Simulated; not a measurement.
Input (CCSDT(Q)/cc-pV(D+d)Z): A basis named .json is the Basis Set Exchange file of that set.

Input:
```yaml
crystal:
  periodic: [false, false, false]
  atoms:
    - {symbol: Al, position_ang: [0.47224632, -0.54749484, -0.05747839]}
    - {symbol: H, position_ang: [1.06583091, -0.91750293, 1.36592843]}
    - {symbol: H, position_ang: [1.29802101, -0.71683337, -1.38944824]}
    - {symbol: F, position_ang: [-1.20009875, -0.68978701, -0.22131779]}
    - {symbol: O, position_ang: [0.29727766, 1.44482815, 0.19988558]}
    - {symbol: H, position_ang: [-0.64581477, 1.64179866, 0.09018200]}
    - {symbol: H, position_ang: [0.56542827, 1.75942849, 1.07333235]}
basis:
  gaussian:
    orbitals: cc-pV_D+d_Z.json
magnetization: {spin_polarized: false}
correlation: {method: ccsdt_q, electrons: outside_noble_gas}
```

Output:

```
Functional definition: HF
integrals: 0.07 GiB planned
1348 factors; integrals over basis functions are off by at most 2.2e-7 eV
mean field: 0.25 GiB planned
mean field evaluation 1: about -11389.5387 eV, gradient 3.6e1 eV
mean field evaluation 2: about -11389.5699 eV, gradient 3.6e1 eV
mean field evaluation 4: about -11392.0923 eV, gradient 2.2e0 eV
mean field evaluation 8: about -11392.1159 eV, gradient 1.8e-1 eV
mean field evaluation 16: about -11392.0641 eV, gradient 4.7e-1 eV
mean field -11392.11602703 eV, -418.6525421399 hartree, gradient 2.7e-6 eV, S^2 0.000000; 0 other end points of the search recorded, 0 dependent functions left out
7 core orbitals not correlated
reference -11392.11602703 eV, -418.6525421399 hartree; 10, 10 occupied and 54, 54 virtual orbitals, 1348 factors
second order -12.66363073 eV of doubles, -0.00000000 eV of singles
coupled cluster: 2.36 GiB planned
cycle   1  -12.97565064 eV  change   -3.1e-1 eV  update   8.5e-2
cycle   2  -13.37351547 eV  change   -4.0e-1 eV  update   3.8e-2
cycle   3  -13.57546850 eV  change   -2.0e-1 eV  update   1.8e-2
cycle   4  -13.56730434 eV  change    8.2e-3 eV  update   5.2e-3
cycle   5  -13.56038889 eV  change    6.9e-3 eV  update   2.8e-3
cycle   6  -13.56269779 eV  change   -2.3e-3 eV  update   9.0e-4
cycle   7  -13.56346492 eV  change   -7.7e-4 eV  update   3.9e-4
cycle   8  -13.56323965 eV  change    2.3e-4 eV  update   1.6e-4
cycle   9  -13.56309232 eV  change    1.5e-4 eV  update   6.2e-5
cycle  10  -13.56311370 eV  change   -2.1e-5 eV  update   2.5e-5
cycle  11  -13.56309143 eV  change    2.2e-5 eV  update   1.0e-5
cycle  12  -13.56308794 eV  change    3.5e-6 eV  update   4.9e-6
cycle  13  -13.56308862 eV  change   -6.8e-7 eV  update   1.6e-6
perturbative correction -0.02803224 eV, -0.0010301658 hartree
Total energy: -11405.70714789 eV, -419.1520066191 hartree
```
